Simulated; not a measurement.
The numbers below are computed, except where a source is named.
Task: Fr LVIII, configuration [Ar] 3d10 4s2 (the NIST ground configuration). Level of theory: non-relativistic Kohn-Sham, TPSS, spin-polarised, spherical densities, point nucleus; meta-GGA in the generalised Kohn-Sham scheme; relativity is left out, which matters for an element this heavy (a radial shooting solver on a logarithmic mesh with Libxc functionals). Some entries of the table are withheld. Estimate them.

orbital,occ.,eigenvalue (eV),<r> (bohr),<r^2> (bohr^2)
1s,2,-92755.37,0.01738,(1)
2s,2,-18542.45,0.07275,(2)
2p,6,-18023.83,(3),0.004557
3s,2,-6814.230,0.1780,0.03601
3p,6,-6573.640,0.1688,0.03281
3d,10,(4),(5),0.02476
4s,2,-3477.450,0.3404,(6)

Result: 
(1) 1s <r^2> (bohr^2): 0.0004036
(2) 2s <r^2> (bohr^2): 0.006197
(3) 2p <r> (bohr): 0.06139
(4) 3d eigenvalue (eV): -6137.774
(5) 3d <r> (bohr): 0.1462
(6) 4s <r^2> (bohr^2): 0.1301

The run behind this took 0.1 s (wall time) on one thread (processor not recorded).
